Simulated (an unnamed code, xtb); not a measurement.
C5H5NO3: which of two isomers lies lower

We compare I, `CC(=O)OC(=O)CC#N`, a singlet, with II, `C[C@@H]1OC(=O)O[C@@H]1C#N`, a singlet. Both are isolated molecules in the gas phase, relaxed with B3LYP-D3(BJ)/def2-SVP; the shapes shown needn't be the lowest conformers.

I (Å):

```json
{"atom": "C", "x (Å)": "-0.5562", "y (Å)": "1.2490", "z (Å)": "1.9978"}
{"atom": "C", "x (Å)": "0.7908", "y (Å)": "1.0180", "z (Å)": "1.3809"}
{"atom": "C", "x (Å)": "1.5320", "y (Å)": "0.0842", "z (Å)": "-0.7245"}
{"atom": "C", "x (Å)": "1.6409", "y (Å)": "-1.3287", "z (Å)": "-1.2838"}
{"atom": "C", "x (Å)": "2.3198", "y (Å)": "-1.3957", "z (Å)": "-2.5735"}
{"atom": "N", "x (Å)": "2.8496", "y (Å)": "-1.4746", "z (Å)": "-3.5988"}
{"atom": "O", "x (Å)": "1.8306", "y (Å)": "1.5077", "z (Å)": "1.6882"}
{"atom": "O", "x (Å)": "0.6880", "y (Å)": "0.0585", "z (Å)": "0.3595"}
{"atom": "O", "x (Å)": "2.0553", "y (Å)": "1.0613", "z (Å)": "-1.1567"}
{"atom": "H", "x (Å)": "-0.4513", "y (Å)": "1.8830", "z (Å)": "2.8858"}
{"atom": "H", "x (Å)": "-1.2101", "y (Å)": "1.7410", "z (Å)": "1.2601"}
{"atom": "H", "x (Å)": "-1.0241", "y (Å)": "0.2883", "z (Å)": "2.2593"}
{"atom": "H", "x (Å)": "0.6309", "y (Å)": "-1.7625", "z (Å)": "-1.3597"}
{"atom": "H", "x (Å)": "2.1819", "y (Å)": "-1.9413", "z (Å)": "-0.5420"}
```

II (Å):

```xyz
14

C    -0.2750    0.9945   -0.4330
C     0.2684   -0.1466    0.4057
C     2.1104    0.4274    1.6517
C     1.5446   -0.8436   -0.1534
C     1.7132   -0.7437   -1.6041
N     1.8210   -0.6787   -2.7543
O     0.7592    0.3404    1.6594
O     2.7783    0.9362    2.4877
O     2.6011   -0.1782    0.5277
H    -1.0584    1.5203    0.1305
H     0.5205    1.7123   -0.6840
H    -0.7067    0.6141   -1.3702
H    -0.5127   -0.8893    0.6200
H     1.5585   -1.9124    0.1233
```

Runs give these differences E(II) − E(I): GFN2-xTB −15.6 kcal/mol; HF/STO-3G −24.5 kcal/mol (at GFN2-xTB geometries); r2SCAN-D4/def2-SVP +4.0 kcal/mol (at GFN2-xTB geometries).

Question: Estimate which is lower in electronic energy at CCSD(T)/def2-SVP + ΔMP2/def2-TZVPP, and by roughly how much.

Answer: The CCSD(T)/def2-SVP + ΔMP2/def2-TZVPP calculation puts structure I lower, by 3.0 kcal/mol.

How the difference moves with the method:

```csv
level,geometry,E(II) − E(I) (kcal/mol),departure from the last row (kcal/mol),"job, with rough time for the two"
GFN2-xTB,GFN2-xTB,−15.6,−18.6,optimisation
HF/STO-3G,GFN2-xTB,−24.5,−27.6,"single point, 0.44 s"
r2SCAN-D4/def2-SVP,GFN2-xTB,+4.0,+1.0,"single point, 4 s"
B3LYP-D3(BJ)/def2-SVP,B3LYP-D3(BJ)/def2-SVP,+5.3,+2.3,"optimisation, 90 s"
HF/def2-SVP,B3LYP-D3(BJ)/def2-SVP,+8.1,+5.1,part of the CCSD(T) run
MP2/def2-SVP,B3LYP-D3(BJ)/def2-SVP,+7.0,+3.9,part of the CCSD(T) run
CCSD(T)/def2-SVP,B3LYP-D3(BJ)/def2-SVP,+6.8,+3.8,single point
CCSD(T)/def2-SVP + ΔMP2/def2-TZVPP,B3LYP-D3(BJ)/def2-SVP,+3.0,,"single point, 2 min"
```

As drawn, II has 2 C–O in place of 1 C=O. Structure I has no ring, II a 5-membered ring.

GFN2-xTB, HF/STO-3G put the two in the other order. The largest departure from CCSD(T)/def2-SVP + ΔMP2/def2-TZVPP is that of HF/STO-3G, 27.6 kcal/mol. A small imaginary or near-zero mode remains, so no thermal terms are given. The last row adds to CCSD(T) the change of the MP2 difference between the two basis sets, here −3.8 kcal/mol, a large step that makes the value less sure.

The correlated steps freeze 9 core orbitals. Programs: unnamed code, xtb 6.7.1; the last row on 4 threads of Arm Neoverse V1 on a shared host.
